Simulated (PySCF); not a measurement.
C2H5F3GeO.
Bonds: C1–O2, O2–Ge3, Ge3–C4, C4–F5, C4–F6, C4–F7. Hydrogens: H8, H9, H10 on C1; H11, H12 on Ge3.

The closed-shell SCF was solved with PySCF and density fitting under several settings on one GFN2-xTB geometry (grid level 2 and gas phase unless stated).

| settings | basis functions | SCF cycles | E (Eh) | HOMO (eV) | LUMO (eV) | dipole (D) |
| --- | --- | --- | --- | --- | --- | --- |
| PBE0/pcSseg-1 | 168 | 12 | -2529.9993 | -8.17 | 0.03 | 2.01 |
| PBE0/def2-SVPD | 210 | 12 | -2529.6820 | -8.27 | -0.31 | 2.03 |
| HF/STO-3G, grid level 1, energy threshold 1e-08 Eh | 53 | 9 | -2497.4610 | -8.25 | 10.73 | 1.73 |

Estimate the row for these settings: B97-D/def2-SVP, level shift 0.2 Eh.

| settings | basis functions | SCF cycles | E (Eh) | HOMO (eV) | LUMO (eV) | dipole (D) |
| --- | --- | --- | --- | --- | --- | --- |
| B97-D/def2-SVP, level shift 0.2 Eh | 141 | 12 | -2531.1468 | -6.46 | -0.53 | 1.70 |

Over all rows, what range does the HOMO–LUMO gap span?

From 5.93 eV (B97-D/def2-SVP, level shift 0.2 Eh) to 18.98 eV (HF/STO-3G, grid level 1, energy threshold 1e-08 Eh). The functional of the narrowest has no exact exchange, that of the widest 100 % exact exchange.

Compare two rows with the functional PBE0: PBE0/pcSseg-1 and PBE0/def2-SVPD. Which energy is lower, and by how much?

PBE0/pcSseg-1 (168 functions) lies 0.3173 Eh or 199 kcal/mol below PBE0/def2-SVPD (210 functions). The smaller set gives the lower energy; the two sets aren't nested, so the variational bound doesn't order them by size.

B97-D ran without the empirical dispersion term, which would shift the total energy alone. Cycle counts include a coarse-grid stage where the run had one.

Shape of the structure used: `[CH3:1][O:2][GeH2:3][C:4]([F:5])([F:6])[F:7]`: C1–O2–Ge3–C4 -61°, O2–Ge3–C4–F5 124°.

One conformer stands for the species.

Timing: 4 timed runs behind this (inputs of 12 atoms) needed 9.2 to 63 s of wall time each, on one thread of Arm Neoverse N1. Among them: HF/STO-3G NMR shielding, 9.2 s; PBE0/pcSseg-1 NMR shielding, 41 s; TDDFT PBE0/def2-SVPD, 63 s. The times give a sense of scale, and aren't a controlled comparison. The hosts were shared with other jobs, which can slow a run.
